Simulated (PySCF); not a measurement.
Magnetic shielding above rings: a mixed set.

NICS = −σ at a ghost point: NICS(0) at the centroid of the ring atoms, NICS(1) 1 Å to either side along the normal of their mean plane, zz for the tensor component along that normal. Level: GIAO PBE0/pcSseg-1 (PySCF, non-relativistic, gas phase) on the GFN2-xTB geometries, one conformer each. Atom numbers follow the mapped SMILES.

Problem. Order these rings by mean NICS(1)zz, lowest (most negative) first (ppm).
A. ring C3–N4–C5–C6–N8–N9 in `[CH2:1]=[CH:2][c:3]1[n:4][cH:5][c:6]([Cl:7])[n:8][n:9]1`
B. ring C2–C3–C4–C5–S6 in `[S-:1][c:2]1[cH:3][cH:4][cH:5][s:6]1` (charge -1)
C. ring C4–O5–Si6–O8–C9 in `[CH2:1]=[C:2]([CH3:3])[C@@H:4]1[O:5][Si@@H:6]([Cl:7])[O:8][C:9]1=[O:10]`
D. ring N4–N5–C6–C8–C9 in `[CH2:1]=[CH:2][CH2:3][n:4]1[n:5][c:6]([F:7])[cH:8][c:9]1[SiH3:10]`
E. ring C7–C8–C9–S10–C11 in `[O:1]=[C:2]([O-:3])[c:4]1[cH:5][o:6][c:7]2[cH:8][cH:9][s:10][c:11]12` (charge -1)
F. ring C5–O6–C7–C8–C9 in `[CH3:1][Si:2]([OH:3])([OH:4])[c:5]1[o:6][cH:7][cH:8][c:9]1[Cl:10]`
G. ring Si3–C8–C9 in `[CH:1]#[C:2][Si:3]1([C:4]([F:5])([F:6])[F:7])[CH2:8][CH2:9]1`

Solution. D (-27.8), F (-25.5), E (-23.7), A (-22.1), B (-17.4), G (-13.8), C (-3.2).

```csv
SMILES,ring,NICS(0),NICS(1),NICS(1)zz,HOMA,rms pucker (Å),ring atoms with four or more neighbours
C=CCn1nc(F)cc1[SiH3],5-membered ring with 2 N; formal bonds all aromatic,-13.5,-11.1,-27.8,0.98,0.00,0
C[Si](O)(O)c1occc1Cl,5-membered ring with O; formal bonds all aromatic,-12.6,-10.5,-25.5,0.52,0.00,0
O=C([O-])c1coc2ccsc12,5-membered ring with S; formal bonds all aromatic,-12.9,-10.5,-23.7,0.83,0.00,0
C=Cc1ncc(Cl)nn1,6-membered ring with 3 N; formal bonds all aromatic,-2.9,-9.7,-22.1,0.97,0.00,0
[S-]c1cccs1,5-membered ring with S; formal bonds all aromatic,-9.8,-8.2,-17.4,0.64,0.00,0
C#C[Si]1(C(F)(F)F)CC1,3-membered ring with Si; formal bonds all single,-23.7,-7.0,-13.8,–,0.00,3
C=C(C)[C@@H]1O[Si@@H](Cl)OC1=O,5-membered ring with 2 O and Si; formal bonds all single,-4.9,-2.7,-3.2,–,0.04,2
```

NICS(0) gives another order. The isotropic NICS(1) ties some rings at the printed digit and otherwise keeps the order. Over the 5 rings with a HOMA value its correlation coefficient with NICS(1)zz is -0.29. HOMA uses Krygowski's 1993 parameters; it is left out where a ring has a four-coordinate atom, a triple bond, no multiple bond or a kind of bond without parameters. NICS(1) and NICS(1)zz are means over the two faces.

Cost: 7 timed runs behind this (PBE0/pcSseg-1 NMR shielding; inputs of 9 to 19 atoms) needed 8.2 s to 1.8 min of wall time each (median 49 s), on one thread of various Arm Neoverse and Intel Xeon processors (where recorded). Some machines were shared, so the times are rough.
